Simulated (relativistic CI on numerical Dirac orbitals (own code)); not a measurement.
# Th LII: sensitivity of the levels to the model

Base calculation: Dirac-Coulomb-Breit CI, KLI orbitals optimised for each configuration, a model potential for QED, unscaled Slater integrals.

Configurations in the expansion (outside the closed core [Ar] 3d10): 4s²4p⁶4d³, 4s²4p⁶4d²4f, 4s²4p⁵4d⁴, 4s²4p⁵4d³4f, 4s4p⁶4d⁴, 4s4p⁶4d³4f, 4s²4p⁶4d²5s, 4s²4p⁶4d4f5s, 4s²4p⁶4d²5p, 4s²4p⁵4d³5s, 4p⁶4d⁴4f, 4s²4p⁶4d²5f, 4s4p⁶4d²4f5s, 4s²4p⁶4d5s5p, 4s²4p⁶4d²6s, 4s²4p⁶4d²6p, 4s²4p⁶4d²6f, 4s²4p⁶4d²7p, 4s²4p⁶4d4f², 4s²4p⁶4f³, 4s²4p⁵4d4f³, 4s4p⁶4d4f³, 4s²4p⁶4f²5s, 4p⁶4d⁵, 4p⁵4d⁶, 4p⁵4d⁵4f, 4s²4p⁶4d5s², 4s²4p⁶4f5s², 4s²4p⁵4d4f5s², 4s4p⁶4d4f5s². Double excitations out of closed p, d and f shells are left out; levels of such configurations are missing from the list, as are those of other unlisted configurations, and high levels can miss mixing partners. These lack a partner that the ground configuration has and come out too high: 4s²4p⁶4d²5p, 4s²4p⁵4d³5s, 4s²4p⁶4d²5f, 4s²4p⁶4d²6s, 4s²4p⁶4d²6p.

The lowest level and the first level of each name with at least 55 % of one term (blank where a level has no safe partner in the second run):

| Level | Base (cm⁻¹) | Shift (cm⁻¹) |
| --- | --- | --- |
| 4s²4p⁶4d³ ⁴F3/2 | 0 | 0 |
| 4s²4p⁶4d³ ⁴F5/2 | 383293 | +9 |
| 4s²4p⁶4d³ ⁴P1/2 | 432302 | +5 |
| 4s²4p⁶4d³ ⁴F7/2 | 805938 | +12 |
| 4s²4p⁶4d³ ²P1/2 | 861660 | +3 |
| 4s²4p⁶4d³ ²H11/2 | 869859 | +20 |
| 4s²4p⁶4d³ ²F7/2 | 906668 | +11 |
| 4s²4p⁶4d³ ²D3/2 | 997760 | -19 |
| 4s²4p⁶4d²4f ⁴I°9/2 | 2506081 | +16931 |

At this charge energies of transitions that change n are usually good to better than 1 %, and those within a shell (Δn = 0) to a few per cent.

(1) One thing was changed in a second run, which moved the levels as shown. Which?
A. QED terms removed
B. P86 correlation estimate
C. only the first 3 configurations
D. configuration mixing switched off
E. Breit term removed

## Answers

(1) B. P86 correlation estimate. A correlation estimate moves all levels of a configuration together before mixing; mixed levels move by a weighted share.

LS names give the leading component of a level, which can be under half, so a name can repeat, a term be missing and a line seem to break the LS rules.

Two timed runs behind this took 9.3 s of wall time each, on one thread of Intel Xeon 6975P-C (Granite Rapids). The hosts were shared, so the times are rough.
